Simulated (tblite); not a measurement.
Start geometry of `C=C/C=C\[Si]([SiH3])([SiH3])[SiH2]F` from a force field or distance geometry (Å):
```
atom  x, y, z in Å
C1     1.7180    0.6251   -3.0120
C2     1.1092    0.3648   -1.8608
C3     1.9594   -0.2594   -0.8188
C4     1.4057   -0.5368    0.3466
Si5   -0.3568   -0.2065    0.7631
Si6   -0.8547    1.9656    0.7185
Si7   -1.8198   -1.2663   -0.4875
Si8   -0.5776   -0.9641    2.8738
F9    -2.1821   -1.4308    3.0995
H10    1.0651    1.0864   -3.7618
H11    2.7493    0.4081   -3.2038
H12    0.0643    0.5904   -1.6968
H13    3.0065   -0.4834   -0.9879
H14    2.0990   -1.0060    1.0756
H15    0.2127    2.6728    1.4422
H16   -0.9165    2.5142   -0.6293
H17   -2.1375    2.2472    1.3863
H18   -1.2846   -2.3121   -1.3538
H19   -2.6375   -0.3090   -1.2363
H20   -2.7561   -1.9638    0.4425
H21   -0.1271    0.0450    3.8259
H22    0.2508   -2.1629    3.0741
```

Question: What comes out of this run: GFN2-xTB geometry optimisation, gas phase in tblite 0.8.0?

Answer: 
```
atom  x, y, z in Å
C1     1.7023    0.5478   -3.1753
C2     1.1586    0.3147   -1.9840
C3     1.9019   -0.1832   -0.8534
C4     1.3848   -0.4261    0.3562
Si5   -0.4253   -0.1825    0.8758
Si6   -0.8571    2.1288    0.8776
Si7   -1.8032   -1.3982   -0.5913
Si8   -0.5272   -1.0592    3.0293
F9    -2.1008   -0.9231    3.3915
H10    1.1251    0.9198   -4.0041
H11    2.7499    0.3744   -3.3616
H12    0.1045    0.5006   -1.8252
H13    2.9561   -0.3610   -1.0429
H14    2.0695   -0.7963    1.1116
H15    0.2435    2.9130    1.4465
H16   -1.0838    2.6626   -0.4703
H17   -2.0549    2.4369    1.6624
H18   -1.0395   -2.3081   -1.4500
H19   -2.5558   -0.5143   -1.4901
H20   -2.7886   -2.2090    0.1260
H21    0.1073   -0.3352    4.1290
H22   -0.2778   -2.4838    3.2415
```

The energy falls by 21.9 kcal/mol over 119 L-BFGS steps, the largest force on an atom goes from 2.53 to 0.010 eV/Å, and the atoms move by 0.307 Å rms after alignment. The bond that changes most is Si5–Si7 (four-coordinate silicon to SiH3 silicon), which lengthens by 0.154 Å. Bonds longer at the end by more than 0.005 Å: 8 of 21; shorter: 7. Among the angles that change most is F9–Si8–H21, from 113.5° to 102.2°. Among the dihedrals that turn most is Si7–Si5–Si8–H22, from 87° to 53°. Rotational constants go from 1199, 498.5, 489.5 to 1099, 471.3, 447.7 MHz. The orientation of the end geometry is arbitrary; only internal coordinates are fixed.

Hardware: one thread, Arm Neoverse V2 (aarch64), no GPU (shared host). Cost: 1.4 s of wall time.

GFN2-xTB frequencies show an imaginary mode (21i cm⁻¹), so the point is no minimum at that level. 3 starts were optimised and ended at 0.00, 0.53 and 1.58 kcal/mol (GFN2-xTB); the lowest of these is shown.

These are computed values.
